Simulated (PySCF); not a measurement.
Correlation energy of Po- (polonium, charge -1)

[Xe] 4f14 5d10 6s2 6p5, 2P determinant. Computed with PySCF 2.14 in aug-cc-pwCVTZ-PP with ECP60MDF (8s7p6d4f1g, 96 functions), with scalar relativity through the core potential. Frozen: 5s2 5p6 5d10; 7 electrons correlated.

| level | correlation energy (mhartree) |
| --- | --- |
| CCSD | -122.78 |
| (T) | -5.36 |
| CCSD(T) | -128.14 |

Diagnostics: T1 = 0.0091, D1 = 0.0206, largest double amplitude 0.027.

Task: Is a single reference adequate?

Result: Yes, within this model without spin-orbit coupling: T1 lies below 0.03 and no double amplitude reaches 0.07.
